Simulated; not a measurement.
Geometry optimisation, DFT PBE, scalar-relativistic, plane waves, PAW.

input.yaml

```yaml
crystal:
  lattice:
    - [10.04, 0.0, 0.0]
    - [-5.02, 8.694895, 0.0]
    - [0.0, 0.0, 11.0]
  atoms:
    - { symbol: B, position: [0.0, 0.0, 0.09090909] }
    - { symbol: "N", position: [0.16666667, 0.08333333, 0.09090909] }
    - { symbol: B, position: [0.0, 0.25, 0.09090909] }
    - { symbol: "N", position: [0.16666667, 0.33333334, 0.09090909] }
    - { symbol: B, position: [0.0, 0.5, 0.09090909] }
    - { symbol: "N", position: [0.16666667, 0.58333334, 0.09090909] }
    - { symbol: B, position: [0.0, 0.75, 0.09090909] }
    - { symbol: "N", position: [0.16666667, 0.83333334, 0.09090909] }
    - { symbol: B, position: [0.25, 0.0, 0.09090909] }
    - { symbol: "N", position: [0.41666667, 0.08333333, 0.09090909] }
    - { symbol: B, position: [0.25, 0.25, 0.09090909] }
    - { symbol: "N", position: [0.41666667, 0.33333334, 0.09090909] }
    - { symbol: B, position: [0.25, 0.5, 0.09090909] }
    - { symbol: "N", position: [0.41666667, 0.58333334, 0.09090909] }
    - { symbol: B, position: [0.25, 0.75, 0.09090909] }
    - { symbol: "N", position: [0.41666667, 0.83333334, 0.09090909] }
    - { symbol: B, position: [0.5, 0.0, 0.09090909] }
    - { symbol: "N", position: [0.66666667, 0.08333333, 0.09090909] }
    - { symbol: B, position: [0.5, 0.25, 0.09090909] }
    - { symbol: "N", position: [0.66666667, 0.33333334, 0.09090909] }
    - { symbol: B, position: [0.5, 0.5, 0.09090909] }
    - { symbol: "N", position: [0.66666667, 0.58333334, 0.09090909] }
    - { symbol: B, position: [0.5, 0.75, 0.09090909] }
    - { symbol: "N", position: [0.66666667, 0.83333334, 0.09090909] }
    - { symbol: B, position: [0.75, 0.0, 0.09090909] }
    - { symbol: "N", position: [0.91666667, 0.08333333, 0.09090909] }
    - { symbol: B, position: [0.75, 0.25, 0.09090909] }
    - { symbol: "N", position: [0.91666667, 0.33333334, 0.09090909] }
    - { symbol: B, position: [0.75, 0.5, 0.09090909] }
    - { symbol: "N", position: [0.91666667, 0.58333334, 0.09090909] }
    - { symbol: B, position: [0.75, 0.75, 0.09090909] }
    - { symbol: "N", position: [0.91666667, 0.83333334, 0.09090909] }
    - { symbol: "N", position: [0.77777778, 0.22222222, 0.22909091], spin: 1.0 }
magnetization:
  spin_polarized: true
basis:
  ecutwfc: 420.0
kpoints:
  mp_grid: { grid: [2, 2, 1] }
hamiltonian:
  xc: pbe
scf:
  occupations: { method: gaussian, width: 0.05 }
  lower_state_search: "off"
relax:
  f_tol: 0.03
  max_steps: 60
  adjacent_minimum: "off"
output:
  write_density: true
  write_potential: true
  elf: true
  volumetric_format: npy
```

Command:

```bash
$ dft run input.yaml --threads 4 --pin off --max-ram 10240MiB --backend cpu --events-out ev --progress --plain --runs-dir out
```

Task: Where does it end, and by what steps?

Result: It converged. The force dipped under the threshold on the way, but the program's further checks kept it going. Limits of this set-up: slab without dipole correction, a typed lattice constant that wasn't relaxed here. After 7 steps the energy has fallen by 0.770 eV; B27 moved furthest, 0.36 Å.

```
step  energy less start (eV)  largest force component (eV/Å)  accepted
   0                  0.0000                           3.782       yes
   1                 -0.6108                           1.982       yes
   2                 -0.6722                           1.542       yes
   3                 -0.7624                           0.216       yes
   4                 -0.7667                           0.211       yes
   5                 -0.7694                           0.100       yes
   6                 -0.7700                           0.009       yes
   7                 -0.7700                           0.009       yes
```

```xyz
33
Lattice="10.0400 0.0000 0.0000 -5.0200 8.6949 0.0000 0.0000 0.0000 11.0000" Properties=species:S:1:pos:R:3
B 0.004 -0.002 0.956
N 1.257 0.724 0.950
B -1.235 2.167 1.015
N 0.003 2.897 0.936
B -2.508 4.370 1.051
N -1.253 5.078 0.982
B -3.766 6.520 0.988
N -2.511 7.246 0.992
B 2.510 0.002 0.988
N 3.762 0.724 1.033
B 1.260 2.172 0.925
N 2.505 2.901 0.912
B 0.000 4.349 0.946
N 1.251 5.074 0.919
B -1.259 6.524 0.981
N -0.004 7.242 0.982
B 5.002 -0.013 1.051
N 6.273 0.692 1.089
B 3.765 2.186 0.989
N 4.992 2.914 1.035
B 2.509 4.348 0.907
N 3.760 5.075 0.912
B 1.253 6.520 0.946
N 2.512 7.243 0.936
B 7.546 -0.014 1.015
N 8.794 0.719 0.987
B 6.249 2.189 1.362
N 7.557 2.916 1.089
B 5.010 4.341 0.989
N 6.274 5.075 1.033
B 3.769 6.518 0.925
N 5.021 7.244 0.950
N 6.712 1.922 2.748
```

Whether the end is a true minimum wasn't checked by a vibrational analysis.

The run took 87 s on 4 threads of Intel(R) Xeon(R) Platinum 8488C (Sapphire Rapids), with other jobs on the host, peak memory 2.3 GiB.
